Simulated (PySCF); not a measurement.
## MP2, SCS-MP2 and SOS-MP2 from spin components

System: C2H5Al (SMILES C=[CH][AlH2]), singlet, at a GFN2-xTB geometry (such geometries of metal compounds can be far from the true shape). Level: MP2/cc-pVDZ run with PySCF. Sums are taken with unrounded values, so a last digit can differ.

Input for PySCF:
```python
from pyscf import gto, scf, mp

mol = gto.M(
    atom='''
Al   -0.11196520    0.15792507    1.14166997
H    -0.92818065    1.47755177    1.15021342
H     0.23628884   -0.43340351    2.53472599
C     0.37424527   -0.59251189   -0.62383594
C    -0.07763468    0.15859855   -1.63277981
H     0.93445983   -1.49322215   -0.87777626
H     0.07409632   -0.06552042   -2.68094224
H    -0.64078027    1.06504852   -1.42823607
''',
    basis='cc-pvdz',
    verbose=4,
    max_memory=1800,
)

mf = scf.RHF(mol)
mf.kernel()

pt = mp.MP2(mf, frozen=7)
pt.kernel()
print('E(MP2) = %.10f' % pt.e_tot)
```

It gave an SCF energy of -320.525601 Eh, a same-spin correlation energy of -0.069383 Eh and an opposite-spin one of -0.265914 Eh.

Question: Work out the MP2, SCS-MP2 (6/5 and 1/3) and SOS-MP2 (1.3 and 0) correlation and total energies.

Answer: MP2: -0.265914 + (-0.069383) = -0.335297 Eh, total -320.860898 Eh, as the program printed. SCS-MP2: 1.2 × (-0.265914) + (-0.069383)/3 = -0.342225 Eh, total -320.867826 Eh. SOS-MP2: 1.3 × (-0.265914) = -0.345688 Eh, total -320.871289 Eh. Opposite spins carry 79 % of the MP2 correlation; same-spin pairs are already kept apart by exchange.
